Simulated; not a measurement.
Dispersion coefficients C6 (hartree bohr^6) between ground-configuration atoms and ions, from the Casimir-Polder integral (3/pi) of alpha_A(iw) alpha_B(iw). Calculated with a radial shooting solver on a logarithmic mesh with Libxc functionals: scalar-relativistic Kohn-Sham, PBE, spin-polarised, spherical densities, finite nucleus; open shells are filled with parallel spins first (spin-orbit coupling, left out, can overturn this in heavy ions); Fermi nuclear charge, rms radius of each element as measured or else 0.836 A^(1/3) + 0.57 fm. Response by self-consistent Sternheimer equations with the Hartree and adiabatic LDA kernel, the relativistic mass of each level held fixed and spin-orbit coupling left out. For heavy and open-shell atoms this level of theory can miss by tens of per cent.

C6,Ne,Pb,Bk,Tb+,Ar+,N+
Ne,7.502,,,,,
Pb,65.13,810.1,,,,
Bk,90.69,1248,1988,,,
Tb+,51.70,683.0,1079,587.5,,
Ar+,15.29,141.0,198.1,112.0,31.86,
N+,7.791,73.45,104.0,58.63,16.26,8.314

Static polarisabilities (bohr^3): Ne ([Ne]) 3.110, Pb ([Hg] 6p2) 70.32, Bk ([Rn] 5f9 7s2) 133.0, Tb+ ([Xe] 4f9 6s1) 69.98, Ar+ ([Ne] 3s2 3p5) 7.069, N+ ([He] 2s2 2p2) 3.843. The combination rule 2 Ca Cb / ((alpha_b/alpha_a) Ca + (alpha_a/alpha_b) Cb) gives 7.797 for Ne-N+, against 7.791 from the integral.

Run times: 6 timed runs behind this needed 0.19 to 2.1 s of wall time each (median 0.87 s), on one thread (processor not recorded).
